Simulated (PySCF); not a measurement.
Method: PySCF, B3LYP, basis C def2-SVP, I def2-SVP with ECP28 (scalar-relativistic core potentials, no spin–orbit coupling, density fitting).

Each entry is the lowest minimum that a search over a few typed start shapes (and spin states, where more than one is plausible) found, or that minimum re-optimised at the stated level; isomers with ligand–ligand bonds, or fragments after loss of a ligand pair, can lie lower. Open shells are unrestricted.

CI3 is a doublet of C3v symmetry with C–I 2.101 Å (×3); I–C–I 118.9° (×3). Its wavenumbers are 108 (×2), 146, 194, 668 (×2) cm⁻¹.

**Question.** What changes when one electron is removed, giving CI₃⁺?

**Answer.** It costs 7.46 eV between the minima (7.48 eV with zero-point energy). CI₃⁺ is a singlet of D3h symmetry with C–I 2.052 Å (×3); I–C–I 120.0° (×3); wavenumbers 122 (×2), 215, 358, 736 (×2) cm⁻¹.

Timing: of two timed runs behind this (inputs of 4 atoms), the shorter needed 16 s of wall time and the longer 34 s, on 4 threads (processor not recorded).
